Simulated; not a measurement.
Calculated with an electronic-structure code (gas phase, PBE0-D4/def2-TZVP geometries, no zero-point term in ΔE). CBS: MP2 limit from def2 TZ/QZ plus the TZ coupled-cluster correction, frozen cores. DFT in def2-TZVPP. Elements past krypton have def2 core potentials. For Sn outer-core shells are correlated without core-valence functions, which leaves a few kJ/mol of doubt a bond. One conformer a species, not always the lowest.

Consider the redistribution: `F[SiH2][CH2][SnH2][F]` + `F[SiH](Cl)Cl` → `F[SiH2][SiH](Cl)Cl` + `F[CH2][SnH2][F]`.

| level | ΔE (kJ/mol) | difference from CCSD(T)/CBS |
| --- | --- | --- |
| PBE0-D4 | 271.3 | -26.8 |
| ωB97X-V | 280.2 | -17.9 |
| ωB97M-V | 292.9 | -5.2 |
| r2SCAN | 285.8 | -12.3 |
| PBE0 | 270.7 | -27.4 |
| MP2/def2-TZVPP | 314.2 | 16.1 |
| CCSD/def2-TZVPP | 296.2 | -1.9 |
| CCSD(T)/def2-TZVPP | 295.6 | -2.5 |
| SCS-MP2/def2-QZVPP | 306.5 | 8.4 |
| MP2/CBS(def2) | 316.7 | 18.6 |
| CCSD(T)/CBS | 298.1 | 0 |

Largest T1 diagnostic among the species: 0.013.

From PBE to PBE0 (25 % exact exchange), in def2-TZVPP and without D4, ΔE moves by +14.2 kJ/mol. In def2-TZVPP, CCSD(T) changes the Hartree–Fock value by +3.4 kJ/mol (the triples alone add −0.6 kJ/mol) and MP2 changes it by +22.0 kJ/mol.

CCSD(T)/CBS has its own doubt, a few kJ/mol and more with outer-core shells, so smaller differences from it don't rank the levels.

Wall-clock times of runs on species here (5 to 11 atoms): PBE0-D4/def2-TZVPP single point (4 runs), 1.2 to 6 s each; PBE0-D4/def2-TZVP vibrational analysis (3 runs), 53 to 92 s each. They ran on 2 to 4 threads of various AMD EPYC and Intel Xeon processors (where recorded). Some hosts were shared, and the program was a development build.
